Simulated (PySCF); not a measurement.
**Ionisation energy of Po⁶²⁺ by level of theory**

Po⁶²⁺ [Ar] 3d4 [3d3/2^4, M_J = 0] → Po⁶³⁺ [Ar] 3d3 [3d3/2^3, M_J = 3/2], as a difference of total energies. All numbers are calculated (PySCF 2.14, the two-component X2C-1e Hamiltonian, in an uncontracted even-tempered set (15 s from 20 bohr⁻², ratio 2.8; 13 p from 26 bohr⁻², ratio 2.8; 8 d from 26 bohr⁻², ratio 2.8; 3 f from 84 bohr⁻², ratio 3)). Correlated levels: [Ne] frozen; the 78 highest virtual spinors dropped. "Screened" scales the spin-orbit matrix elements by Boettger's factors to mimic the two-electron term; Breit and QED terms are absent.

```json
{"method": "GHF (spin-free)", "ionisation energy (eV)": "6792.9"}
{"method": "GMP2 (spin-free)", "ionisation energy (eV)": "6793.0"}
{"method": "GHF (screened spin-orbit)", "ionisation energy (eV)": "6861.1"}
{"method": "GMP2 (screened spin-orbit)", "ionisation energy (eV)": "6862.0"}
```

Breit and QED terms and the two-electron picture change are absent.

The spin-free rows relax to the high-spin LS determinant and lack the spin-orbit shift.

The labels give the starting determinants; with spin-orbit coupling the two ends relaxed to ⟨J²⟩ = 0.00, ⟨L²⟩ = 2.50, ⟨S²⟩ = 2.50 and ⟨J²⟩ = 3.76, ⟨L²⟩ = 7.54, ⟨S²⟩ = 2.10.

For comparison: 6856 ± 15 eV (theoretical estimate listed by NIST; NIST Atomic Spectra Database, ionization energies).
